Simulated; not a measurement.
Trend from Fe to Hs: ionisation energy by Delta-SCF between NIST ground configurations, and size. All-electron calculation, scalar-relativistic Kohn-Sham, r2SCAN, spin-unpolarised, spherical densities, finite nucleus; meta-GGA in the generalised Kohn-Sham scheme; Fermi nuclear charge, rms radius of each element as measured or else 0.836 A^(1/3) + 0.57 fm. Program: a radial shooting solver on a logarithmic mesh with Libxc functionals.

species,configuration,IE (eV),NIST (eV),kind,-e(HOMO) (eV),outermost,<r> outermost (bohr),r at 0.001 e/bohr^3 (bohr)
Fe,[Ar] 3d6 4s2,8.832,7.902,exp.,5.507 (4s),4s,2.99,4.47
Ru,[Kr] 4d7 5s1,7.007,7.361,exp.,4.156 (5s),5s,3.39,4.51
Os,[Xe] 4f14 5d6 6s2,9.643,8.438,exp.,6.346 (6s),6s,2.97,4.60
Hs,[Rn] 5f14 6d6 7s2,9.663,7.6,semi-emp.,5.269 (6d),7s,2.77,4.61

Reference values: NIST Atomic Spectra Database (exp. = measured, semi-emp. = semi-empirical, theory = theoretical value adopted there). Spin polarisation and multiplet splitting are left out, so open shells lie too high by an amount that depends on their filling. Spin-orbit splitting is averaged out at the scalar-relativistic level.

Beside tabulated values, note that spin-unpolarised runs miss the spin-polarisation part of the exchange energy of open shells, and scalar-relativistic runs lack spin-orbit coupling.

Cost: 8 timed runs behind this needed 0.12 to 0.24 s of wall time each (median 0.17 s), on one thread (processor not recorded).
